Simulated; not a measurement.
`[SiH3]OP` + `C1N[SiH2]1` → `PN1C[SiH2]1` + `O[SiH3]`  (ligand exchange at a P–O bond)

Gas-phase electronic energies from the program, PBE0-D4/def2-TZVP geometries. CCSD(T)/CBS adds triple-zeta CCSD(T) − MP2 to the extrapolated MP2 energy (def2 sets, frozen cores). Functionals use def2-TZVPP. B3LYP here is the variant with VWN-RPA as its local correlation; programs differ in this. HSE06 is defined as in plane-wave codes. One conformer a species, not always the lowest.

| level | ΔE (kJ/mol) | difference from CCSD(T)/CBS |
| --- | --- | --- |
| PBE-D4 | -11.5 | -2.4 |
| revPBE-D4 | -13.6 | -4.5 |
| BLYP-D4 | -8.5 | 0.6 |
| r2SCAN-D4 | -8.6 | 0.5 |
| B97M-V | -7.1 | 2.0 |
| PBE0-D4 | -12.4 | -3.3 |
| B3LYP-D4 | -8.9 | 0.2 |
| r2SCANh-D4 | -9.3 | -0.2 |
| r2SCAN0-D4 | -10.3 | -1.2 |
| HSE06-D4 | -12.4 | -3.3 |
| BHLYP-D4 | -8.5 | 0.6 |
| CAM-B3LYP-D4 | -7.3 | 1.8 |
| ωB97X-V | -7.3 | 1.8 |
| ωB97M-V | -7.5 | 1.6 |
| B2PLYP | -7.8 | 1.3 |
| PBE-QIDH | -12.6 | -3.5 |
| PBE | -9.1 | 0.0 |
| revPBE | -7.8 | 1.3 |
| BLYP | -3.4 | 5.7 |
| r2SCAN | -8.0 | 1.1 |
| PBE0 | -10.2 | -1.1 |
| B3LYP | -4.9 | 4.2 |
| r2SCANh | -8.6 | 0.5 |
| r2SCAN0 | -9.5 | -0.4 |
| BHLYP | -5.4 | 3.7 |
| LC-ωPBE | -8.9 | 0.2 |
| HF/def2-SVP | -11.3 | -2.2 |
| MP2/def2-SVP | -18.9 | -9.8 |
| CCSD/def2-SVP | -13.0 | -3.9 |
| CCSD(T)/def2-SVP | -13.5 | -4.4 |
| HF/def2-TZVPP | -3.4 | 5.7 |
| SCS-MP2/def2-TZVPP | -10.4 | -1.3 |
| CCSD/def2-TZVPP | -8.1 | 1.0 |
| CCSD(T)/def2-TZVPP | -9.1 | 0.0 |
| HF/def2-QZVPP | -2.2 | 6.9 |
| MP2/def2-QZVPP | -14.6 | -5.5 |
| SCS-MP2/def2-QZVPP | -10.2 | -1.1 |
| HF/CBS(def2) | -2.0 | 7.1 |
| MP2/CBS(def2) | -15.0 | -5.9 |
| CCSD/CBS(def2) | -8.1 | 1.0 |
| CCSD(T)/CBS | -9.1 | 0 |

Largest T1 diagnostic among the species: 0.013.

The D4 term adds −3.9 kJ/mol with B3LYP and −2.2 kJ/mol with PBE0; it sums over pairs of atoms, weighted by their polarisabilities, and B3LYP, whose exchange is more repulsive, gets the larger term. Leaving LDA and LC-ωPBE aside and taking each functional with its dispersion term where it has one, the values spread over 6.4 kJ/mol, from revPBE-D4 to B97M-V. LDA lies −4.6 kJ/mol from PBE without D4.

CCSD(T)/CBS has its own doubt, a few kJ/mol and more with outer-core shells, so smaller differences from it don't rank the levels.

Wall-clock times of runs on species here (6 to 10 atoms): CCSD(T)/def2-SVP single point (4 runs), 0.4 to 4 s each; LC-wPBE/def2-TZVPP single point (3 runs), 1.9 to 4 s each; CAM-B3LYP-D4/def2-TZVPP single point (4 runs), 1.1 to 5.5 s each; r2SCANh-D4/def2-TZVPP single point (4 runs), 1.9 to 7 s each; wB97M-V/def2-TZVPP single point (4 runs), 3.9 to 16 s each; PBE0-D4/def2-TZVP vibrational analysis (4 runs), 22 s to 3.1 min each. They ran on 2 threads of AMD EPYC 7B13 or Arm Neoverse V1 (where recorded). Some hosts were shared with other jobs. The program was a development build.
